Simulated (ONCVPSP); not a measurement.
# Pseudopotential generation for gallium: ONCV, PBE, scalar-relativistic.

Input for ONCVPSP 4.0.1:

```
# ATOM AND REFERENCE CONFIGURATION
# atsym  z   nc   nv     iexc    psfile
  Ga 31.00    3    5        4      upf
#
#   n    l    f
    1    0    2.00
    2    0    2.00
    2    1    6.00
    3    0    2.00
    3    1    6.00
    3    2   10.00
    4    0    2.00
    4    1    1.00
#
# PSEUDOPOTENTIAL AND OPTIMIZATION
# lmax
    3
#
#   l,   rc,      ep,       ncon, nbas, qcut
    0    0.90    0.00    4    8   14.80
    1    1.25    0.00    4    8   10.80
    2    1.25    0.00    5   10   10.70
    3    1.00    0.39    3    7   11.10
#
# LOCAL POTENTIAL
# lloc, lpopt,  rc(5),   dvloc0
    4    5    0.65    3.00
#
# VANDERBILT-KLEINMAN-BYLANDER PROJECTORs
# l, nproj, debl
    0    2    3.10
    1    2    1.20
    2    2    1.50
    3    3    3.80
#
# MODEL CORE CHARGE
# icmod, fcfact, rcfact
    0    0.00    0.00
#
# LOG DERIVATIVE ANALYSIS
# epsh1, epsh2, depsh
   -7.00    5.00    0.04
#
# OUTPUT GRID
# rlmax, drl
    6.00    0.01
#
# TEST CONFIGURATIONS
# ncnf
    4
# nvcnf
#   n    l    f
    5
    3    0    2.00
    3    1    6.00
    3    2   10.00
    4    0    2.00
    4    1    0.00
#
    5
    3    0    2.00
    3    1    6.00
    3    2   10.00
    4    0    1.00
    4    1    0.00
#
    5
    3    0    2.00
    3    1    6.00
    3    2   10.00
    4    0    0.00
    4    1    0.00
#
    5
    3    0    2.00
    3    1    6.00
    3    2    9.00
    4    0    0.00
    4    1    0.00
#
```

Command:

```bash
oncvpsp.x < Ga.dat > Ga.out
```

Resulting log (shortened: citation, most of the input echo, consistency checks and plot data are left out):

```
ONCVPSP  (Optimized Norm-Conservinng Vanderbilt PSeudopotential)
scalar-relativistic version 4.0.1

#   n    l    f        energy (Ha)
    1    0    2.00    -3.7594425E+02
    2    0    2.00    -4.6389588E+01
    2    1    6.00    -4.0381495E+01
    3    0    2.00    -5.4435284E+00
    3    1    6.00    -3.6330117E+00
    3    2   10.00    -7.0391502E-01
    4    0    2.00    -3.2885947E-01
    4    1    1.00    -9.4783800E-02

Reference configufation results
  iterations    31
  all-electron total energy (Ha)   -1.94393780D+03

Begin loop to  construct optimized pseudo wave functions
and semi-local pseudopoentials for all angular momenta

Calculating optimized projector #   1

 for l=   0

    Fraction of norm inside rc  0.855505
    Optimizing pswf for qcut=  14.81 a_B^-1,  ecut= 109.65 Ha
    Residual kinetic energy error=  6.95D-07 Ha

    Energy error per electron        Cutoff
         Ha          eV             Ha
         0.01000     0.27211       61.09
         0.00100     0.02721       77.05
         0.00010     0.00272       89.36
         0.00001     0.00027       98.57

Calculating optimized projector #   2

 for l=   0

    Fraction of norm inside rc  0.031539
    Optimizing pswf for qcut=  14.81 a_B^-1,  ecut= 109.65 Ha
    Residual kinetic energy error=  2.44D-07 Ha

    Energy error per electron        Cutoff
         Ha          eV             Ha
         0.01000     0.27211       44.45
         0.00100     0.02721       65.20
         0.00010     0.00272       81.32
         0.00001     0.00027       93.90

Calculating optimized projector #   1

 for l=   1

    Fraction of norm inside rc  0.961208
    Optimizing pswf for qcut=  10.79 a_B^-1,  ecut=  58.19 Ha
    Residual kinetic energy error=  6.49D-06 Ha

    Energy error per electron        Cutoff
         Ha          eV             Ha
         0.01000     0.27211       37.28
         0.00100     0.02721       45.01
         0.00010     0.00272       51.42
         0.00001     0.00027       57.76

Calculating optimized projector #   2

 for l=   1

    Fraction of norm inside rc  0.024499
    Optimizing pswf for qcut=  10.79 a_B^-1,  ecut=  58.19 Ha
    Residual kinetic energy error=  1.01D-06 Ha

    Energy error per electron        Cutoff
         Ha          eV             Ha
         0.01000     0.27211       25.01
         0.00100     0.02721       36.16
         0.00010     0.00272       45.19
         0.00001     0.00027       52.11

   Wellstate for l =  2  n =  4
     eigenvalue =   0.7961
     asymptotic potential =   1.2961
     half-point radius =  3.0487

Calculating optimized projector #   1

 for l=   2

    Fraction of norm inside rc  0.856772
    Optimizing pswf for qcut=  10.69 a_B^-1,  ecut=  57.11 Ha
    Residual kinetic energy error=  1.91D-03 Ha

    Energy error per electron        Cutoff
         Ha          eV             Ha
         0.01000     0.27211       50.47
         0.00100     0.02721       76.30
         0.00010     0.00272      230.51
         0.00001     0.00027      257.57

Calculating optimized projector #   2

 for l=   2

    Fraction of norm inside rc  0.073198
    Optimizing pswf for qcut=  10.69 a_B^-1,  ecut=  57.11 Ha
    Residual kinetic energy error=  7.81D-04 Ha

    Energy error per electron        Cutoff
         Ha          eV             Ha
         0.01000     0.27211       46.17
         0.00100     0.02721       56.27
         0.00010     0.00272       95.22
         0.00001     0.00027      242.75

   Wellstate for l =  3  n =  4
     eigenvalue =   0.3900
     asymptotic potential =   0.8900
     half-point radius =  8.2155

   Wellstate for l =  3  n =  5
     eigenvalue =   4.1900
     asymptotic potential =   4.6900
     half-point radius =  2.5285

   Wellstate for l =  3  n =  6
     eigenvalue =   7.9900
     asymptotic potential =   8.4900
     half-point radius =  2.3410

Calculating optimized projector #   1

 for l=   3

    Fraction of norm inside rc  0.000059
    Optimizing pswf for qcut=  11.12 a_B^-1,  ecut=  61.82 Ha
    Residual kinetic energy error=  2.74D-08 Ha

    Energy error per electron        Cutoff
         Ha          eV             Ha
         0.01000     0.27211        1.11
         0.00100     0.02721        2.74
         0.00010     0.00272        8.88
         0.00001     0.00027       23.83

Calculating optimized projector #   2

 for l=   3

    Fraction of norm inside rc  0.060636
    Optimizing pswf for qcut=  11.12 a_B^-1,  ecut=  61.82 Ha
    Residual kinetic energy error=  1.47D-04 Ha

    Energy error per electron        Cutoff
         Ha          eV             Ha
         0.01000     0.27211       33.68
         0.00100     0.02721       50.64
         0.00010     0.00272       64.05
         0.00001     0.00027      111.44

Calculating optimized projector #   3

 for l=   3

    Fraction of norm inside rc  0.099109
    Optimizing pswf for qcut=  11.12 a_B^-1,  ecut=  61.82 Ha
    Residual kinetic energy error=  1.36D-03 Ha

    Energy error per electron        Cutoff
         Ha          eV             Ha
         0.01000     0.27211       48.25
         0.00100     0.02721       63.61
         0.00010     0.00272      101.40
         0.00001     0.00027      238.92

Construct Vanderbilt / Kleinmman-Bylander projectors

B matrix Hermiticity error, ll=   0
   1   2    7.9752E-04

  Orthonormal projector coefficients  3.2437E+01  3.6508E+00

B matrix Hermiticity error, ll=   1
   1   2    3.0951E-04

  Orthonormal projector coefficients  8.3564E+00 -2.6717E+00

B matrix Hermiticity error, ll=   2
   1   2    2.0340E-04

  Orthonormal projector coefficients -9.4088E+00 -5.3897E+00

B matrix Hermiticity error, ll=   3
   1   2    2.3842E-06
   1   3   -7.8236E-06
   2   3    1.6416E-04

  Orthonormal projector coefficients  6.8063E+01 -5.8203E+00 -3.5264E+00

Pseudoatom total energy -250.218008

Diagnostic tests using Vanderbilt-Kleinman-Bylander pseudopotentials
  1 or more projectors used as specified by nproj input data

   l    rcore       rmatch      e in        delta e   norm test  slope test

   0   0.9051427   0.9326248  -5.4435284  -0.0000094   1.0002749   1.0002903
   0   0.9051427   0.9326248  -0.3288595   0.0000205   1.0001318   1.0001079

   1   1.2502821   1.2882434  -3.6330117  -0.0000320   1.0002768   1.0002642
   1   1.2502821   1.2882434  -0.0947838   0.0000045   1.0000452   1.0000507

   2   1.2502821   1.2882434  -0.7039150  -0.0000067   1.0001769   1.0001949
   2   1.2502821   1.2882434   0.7960850   0.0000104   1.0003283   1.0003283

   3   1.0020346   1.0324586   0.3900000  -0.0001057   1.0001059   1.0001059
   3   1.0020346   1.0324586   4.1900000   0.0001631   1.0001872   1.0001872
   3   1.0020346   1.0324586   7.9900000   0.0003786   1.0003671   1.0003671

 Testing for bound ghosts
   n   l    E NL Schr. Eq   E Basis Diag.   E Cutoff

   1   0       -5.443538       -5.443484    321.16
   2   0       -0.328839        0.134850    321.16

   2   1       -3.633044       -3.633038    194.83
   3   1       -0.094779        0.120737    194.83

   3   2       -0.703922       -0.702885    354.91

 Testing for highly-localized positive-energy ghosts
       l    <radius>/rc     E Basis Diag.   E Cutoff

       3        0.992568      335.228808    382.38  WARNING - GHOST(+)

Test configuration 0

   n   l     f        eae           eps        diff
   1   0  2.0000 -375.94425129
   2   0  2.0000  -46.38958798
   2   1  6.0000  -40.38149478
   3   0  2.0000   -5.44352838   -5.44353780   -9.42D-06
   3   1  6.0000   -3.63301169   -3.63304364   -3.20D-05
   3   2 10.0000   -0.70391502   -0.70392177   -6.74D-06
   4   0  2.0000   -0.32885947   -0.32883899    2.05D-05
   4   1  1.0000   -0.09478380   -0.09477934    4.46D-06

    Total energies and differences
      AE_ref= -1.94393780D+03  AE_tst= -1.94393780D+03  dif=  0.00D+00
      PS_ref= -2.50218008D+02  PS_tst= -2.50218008D+02  dif= -9.38D-12
      PSP excitation error=  9.38D-12

Test configuration 1

   n   l     f        eae           eps        diff
   1   0  2.0000 -376.25088414
   2   0  2.0000  -46.69347132
   2   1  6.0000  -40.68571976
   3   0  2.0000   -5.74784119   -5.74794619   -1.05D-04
   3   1  6.0000   -3.93746457   -3.93756234   -9.78D-05
   3   2 10.0000   -1.00775638   -1.00790591   -1.50D-04
   4   0  2.0000   -0.60019325   -0.60014868    4.46D-05

    Total energies and differences
      AE_ref= -1.94393780D+03  AE_tst= -1.94372876D+03  dif=  2.09D-01
      PS_ref= -2.50218008D+02  PS_tst= -2.50008955D+02  dif=  2.09D-01
      PSP excitation error= -1.61D-05

Test configuration 2

   n   l     f        eae           eps        diff
   1   0  2.0000 -376.70002363
   2   0  2.0000  -47.13262576
   2   1  6.0000  -41.12570041
   3   0  2.0000   -6.19075951   -6.19131007   -5.51D-04
   3   1  6.0000   -4.38038008   -4.38084818   -4.68D-04
   3   2 10.0000   -1.44638641   -1.44736158   -9.75D-04
   4   0  1.0000   -0.95804225   -0.95788521    1.57D-04

    Total energies and differences
      AE_ref= -1.94393780D+03  AE_tst= -1.94295231D+03  dif=  9.85D-01
      PS_ref= -2.50218008D+02  PS_tst= -2.49232514D+02  dif=  9.85D-01
      PSP excitation error= -3.55D-06

Test configuration 3

psatom: WARNING lschvkbb convergence error n,l,iter=   3   1   4
ea(ii),et,emin,emax -1.031123E-01 -1.134235E-01 -1.134235E-01 -1.134235E-01
run_config: WARNING for fully non-local PS atom, stg. 1
 WARNING no output for configuration 4

Test configuration 4

psatom: WARNING lschvkbb convergence error n,l,iter=   3   1   3
ea(ii),et,emin,emax -9.477934E-02 -1.042573E-01 -1.042573E-01 -1.042573E-01
run_config: WARNING for fully non-local PS atom, stg. 1
 WARNING no output for configuration 5
```

The run took about 5.4 s on one core of a shared server CPU.
